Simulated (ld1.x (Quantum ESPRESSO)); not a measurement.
Logarithmic derivatives: Ga, ultrasoft

* Element: gallium
* Generator: ld1.x (Quantum ESPRESSO) 7.5
* Type: ultrasoft
* Functional: LDA (PZ)
* Relativity: fully relativistic
* Frozen core: [Ne] 3s2
* Valence charge: 19
* Reference configuration: 3p6 3d10 4s2 4p1
* Partial waves: 4s (bound): rcut 1.20, rcutus 1.70 bohr; 4s channel at 0.6 Ry: rcut 1.20, rcutus 1.70 bohr; 3p (bound): rcut 1.05, rcutus 1.40 bohr; 4p (bound): rcut 1.05, rcutus 1.40 bohr; 3d (bound): rcut 1.05, rcutus 1.30 bohr; 3d channel at -0.5 Ry: rcut 1.05, rcutus 1.30 bohr
* Local potential: all-electron potential smoothed inside 1.20 bohr (lloc = -1)
* Core correction: a·sin(br)/r model core inside 0.60 bohr
* Augmentation charge: PSQ, radius 0.80 bohr

Open shells are filled in proportion to 2j + 1 (rel_dist='average').

The phase is arctan(r·u′/u) with u = r·R(r), unwrapped; energies in Ry, scanned from -9 to 5 Ry. A pole is an energy at which the radial function vanishes at the test radius. The pseudo phase is shifted by a multiple of π to meet the all-electron one at the reference energy, and phase errors are pseudo minus all-electron; the curves can meet again beyond the range given. Levels narrower than the energy grid can be missing from the lists of poles.

**Question.** For each channel, where are the poles, and over which energies does the pseudopotential scatter like the atom?

**Answer.**

```
channel  radius (bohr)  reference energy (Ry)  poles, all-electron  poles, pseudo  unbroken range about the reference energy with phases within 0.05 rad  phase error 1 Ry above the reference energy (rad)
      s           1.84                  -0.67                 4.06           4.07                                                        the whole range                                             +0.000
   p1/2           1.84                  -0.21                -7.37          -7.37                                                        the whole range                                             +0.005
   p3/2           1.84                  -0.20                -7.10    -7.10, 4.93                                                        the whole range                                             -0.009
   d3/2           1.84                  -1.45                -1.19          -1.19                                                        the whole range                                             +0.000
   d5/2           1.84                  -1.41                -1.15          -1.15                                                        the whole range                                             +0.000
```

Note: ghost state, extra bound levels that the all-electron valence spectrum of the same l lacks: s at -6.9 eV. A true bound ghost makes a file unfit for plane-wave use.

Phases in the d5/2 channel:

```json
{"E (Ry)": "-9.00", "all-electron": "1.391", "pseudo": "1.391"}
{"E (Ry)": "-8.52", "all-electron": "1.386", "pseudo": "1.386"}
{"E (Ry)": "-8.04", "all-electron": "1.381", "pseudo": "1.381"}
{"E (Ry)": "-7.56", "all-electron": "1.375", "pseudo": "1.375"}
{"E (Ry)": "-7.08", "all-electron": "1.368", "pseudo": "1.368"}
{"E (Ry)": "-6.60", "all-electron": "1.361", "pseudo": "1.361"}
{"E (Ry)": "-6.12", "all-electron": "1.353", "pseudo": "1.353"}
{"E (Ry)": "-5.64", "all-electron": "1.343", "pseudo": "1.343"}
{"E (Ry)": "-5.16", "all-electron": "1.332", "pseudo": "1.332"}
{"E (Ry)": "-4.68", "all-electron": "1.319", "pseudo": "1.319"}
{"E (Ry)": "-4.20", "all-electron": "1.304", "pseudo": "1.304"}
{"E (Ry)": "-3.72", "all-electron": "1.283", "pseudo": "1.283"}
{"E (Ry)": "-3.24", "all-electron": "1.256", "pseudo": "1.256"}
{"E (Ry)": "-2.76", "all-electron": "1.213", "pseudo": "1.213"}
{"E (Ry)": "-2.28", "all-electron": "1.129", "pseudo": "1.129"}
{"E (Ry)": "-1.80", "all-electron": "0.798", "pseudo": "0.798"}
{"E (Ry)": "-1.32", "all-electron": "-1.377", "pseudo": "-1.377"}
{"E (Ry)": "-0.84", "all-electron": "-1.718", "pseudo": "-1.718"}
{"E (Ry)": "-0.36", "all-electron": "-1.818", "pseudo": "-1.818"}
{"E (Ry)": "0.12", "all-electron": "-1.886", "pseudo": "-1.886"}
{"E (Ry)": "0.60", "all-electron": "-1.954", "pseudo": "-1.954"}
{"E (Ry)": "1.08", "all-electron": "-2.035", "pseudo": "-2.034"}
{"E (Ry)": "1.56", "all-electron": "-2.146", "pseudo": "-2.145"}
{"E (Ry)": "2.04", "all-electron": "-2.316", "pseudo": "-2.314"}
{"E (Ry)": "2.52", "all-electron": "-2.599", "pseudo": "-2.596"}
{"E (Ry)": "3.00", "all-electron": "-3.061", "pseudo": "-3.054"}
{"E (Ry)": "3.48", "all-electron": "-3.606", "pseudo": "-3.596"}
{"E (Ry)": "3.96", "all-electron": "-4.003", "pseudo": "-3.994"}
{"E (Ry)": "4.44", "all-electron": "-4.238", "pseudo": "-4.231"}
{"E (Ry)": "4.92", "all-electron": "-4.380", "pseudo": "-4.373"}
```

Timing: the run behind this took 2.5 s on one thread (processor not recorded).
